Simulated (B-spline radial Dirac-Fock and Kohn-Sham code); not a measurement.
**Form factor and incoherent scattering function of I⁺**

System: the I⁺ ion in the configuration 1s2 2s2 2p6 3s2 3p6 3d10 4s2 4p6 4d10 5s1 5p5 (an excited configuration).

Model: configuration-average Dirac-Fock orbitals. Program: a radial atomic solver. f₀ is the Fourier transform of the spherical electron density, S the Waller-Hartree incoherent function, and s = sin θ/λ. The electron scattering factor follows from the Mott-Bethe formula f_e = 0.023934 Å⁻¹·(Z − f₀)/s².

| s (Å⁻¹) | f₀ | S | f_e (Å) |
| --- | --- | --- | --- |
| 0 | 52.000 | 0.000 | – |
| 0.05 | 51.068 | 1.184 | 18.499 |
| 0.1 | 48.633 | 3.756 | 10.451 |
| 0.15 | 45.481 | 6.331 | 7.998 |
| 0.2 | 42.281 | 8.587 | 6.414 |
| 0.25 | 39.345 | 10.661 | 5.229 |
| 0.3 | 36.713 | 12.569 | 4.331 |
| 0.35 | 34.322 | 14.286 | 3.649 |
| 0.4 | 32.114 | 15.842 | 3.124 |
| 0.45 | 30.060 | 17.295 | 2.711 |
| 0.5 | 28.159 | 18.686 | 2.378 |
| 0.6 | 24.849 | 21.347 | 1.872 |
| 0.7 | 22.215 | 23.835 | 1.504 |
| 0.8 | 20.180 | 26.104 | 1.227 |
| 0.9 | 18.592 | 28.119 | 1.017 |
| 1 | 17.292 | 29.869 | 0.855 |
| 1.1 | 16.153 | 31.375 | 0.729 |
| 1.2 | 15.094 | 32.678 | 0.630 |
| 1.4 | 13.085 | 34.852 | 0.487 |
| 1.6 | 11.214 | 36.659 | 0.391 |
| 1.8 | 9.574 | 38.221 | 0.321 |
| 2 | 8.237 | 39.588 | 0.268 |
| 2.5 | 6.142 | 42.326 | 0.179 |
| 3 | 5.132 | 44.342 | 0.127 |
| 3.5 | 4.478 | 45.868 | 0.095 |
| 4 | 3.890 | 47.043 | 0.073 |
| 5 | 2.827 | 48.646 | 0.048 |
| 6 | 2.066 | 49.588 | 0.034 |

f₀ starts at the number of electrons, 52, and has fallen to half at s ≈ 0.57 Å⁻¹. The sum of ⟨r²⟩ over the electrons is 52.48 bohr². For an ion f_e diverges as s goes to zero, because of the net charge.

Values without a named source are computed, but for edge energies of neutral atoms, which are taken from tables.
